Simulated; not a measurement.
C3H8AlF2N, SMILES `CC[N](C)[Al]([F])[F]`, relaxed with RKS PBE0-D4/def2-TZVP in the Gaussian-basis code of the program from a PBE-D4/def2-SVP geometry. The force threshold is 0.005 eV/Å; the program also tests the step.

Charge 0, multiplicity 1.

Start:

```xyz
15

C    -1.588    0.018    1.150
C    -0.147    0.462    0.933
N     0.440   -0.005   -0.316
C     1.824    0.419   -0.494
Al   -0.330   -0.987   -1.583
F    -1.905   -1.541   -1.542
F     0.599   -1.380   -2.918
H    -1.677   -1.088    1.178
H    -1.971    0.411    2.112
H    -2.258    0.387    0.345
H    -0.094    1.580    0.972
H     0.481    0.110    1.790
H     1.918    1.532   -0.499
H     2.227    0.041   -1.454
H     2.481    0.040    0.325
```

```csv
step,energy (eV),largest force (eV/Å),largest move (Å)
1,-16757.8708,0.739,0.000
2,-16757.9374,0.440,0.030
3,-16757.9513,0.038,0.023
4 (rejected),-16757.9509,0.070,0.018
5,-16757.9517,0.011,0.009
6,-16757.9517,0.006,0.003
7,-16757.9517,0.019,0.005
8,-16757.9517,0.004,0.002
```

End:

```xyz
15

C    -1.574    0.026    1.143
C    -0.140    0.455    0.923
N     0.429   -0.013   -0.323
C     1.804    0.420   -0.485
Al   -0.325   -0.987   -1.575
F    -1.866   -1.552   -1.543
F     0.577   -1.373   -2.895
H    -1.670   -1.062    1.165
H    -1.937    0.413    2.097
H    -2.233    0.404    0.358
H    -0.080    1.554    0.955
H     0.479    0.096    1.759
H     1.879    1.516   -0.480
H     2.219    0.059   -1.428
H     2.438    0.043    0.329
```

Run time 40 s (4 threads of an Intel Xeon Platinum 8488C on a shared host); peak host memory 0.93 GiB.
